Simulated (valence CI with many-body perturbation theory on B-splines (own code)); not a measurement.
## Rg40+ in brief

Calculated by valence CI with perturbative core correlation (CI+MBPT): three valence electrons over a frozen Dirac-Fock core [Xe] 4f14, radial functions for each j: 7 s, 7 p, 8 d, 6 f, 4 g, 1 h, with the one-electron correlation potential Σ1 (screened to all orders), the two-electron term Σ2, the three-electron term Σ3, Breit, model QED; selected single and double excitations, second order for the rest, scaled by the run's own slope (own B-spline code, finite nucleus).

No measured spectrum was set against this ion. As an estimate, large intervals hold to a few tenths of a per cent, small ones and those within an open d or f shell to about a per cent. Only levels of the ground parity were solved; by the run's estimate the other parity begins above the list, which can be wrong where configurations are misplaced. The start configuration was taken from a lighter ion of the sequence.

Levels are named by their leading jj configuration (3d3/2^4 stands for four electrons in 3d with j = 3/2), which in mixed levels can hold well under half, so a name can repeat and another be missing.

Rates and lifetimes use the calculated energies. Strong lines usually hold to 10 to 20 %, long lifetimes can be off by a factor of two.

(1) What is the ground level?

(2) What is the ionisation energy?

(3) Name the longest-lived excited levels whose lifetime is computed, and their main decay.

(4) How well does LS coupling describe the low levels?

## Answers

(1) (5d3/2^3) J=3/2, composition 42 % 5d3 2D + 40 % 5d3 4F + 12 % 5d3 2P, g = 0.755.

(2) 1474.1 eV.

(3) (5d3/2^2 5d5/2) J=9/2 at 315350 cm⁻¹ lives 8930 s, mostly by E2 to (5d3/2^2 5d5/2) J=5/2.

(4) Among the lowest 19 levels the leading LS term, summed over configurations, holds 57 % on average. For single configurations the figures are 57 % in LS and 99 % in jj coupling. Terms mix most in the J = 3/2 level at 300830 cm⁻¹, where the leading one holds 38 %.

Time and hardware: the run behind this took 62 s of wall time on one thread of Arm Neoverse V1. The host was shared with other jobs, which can slow a run.
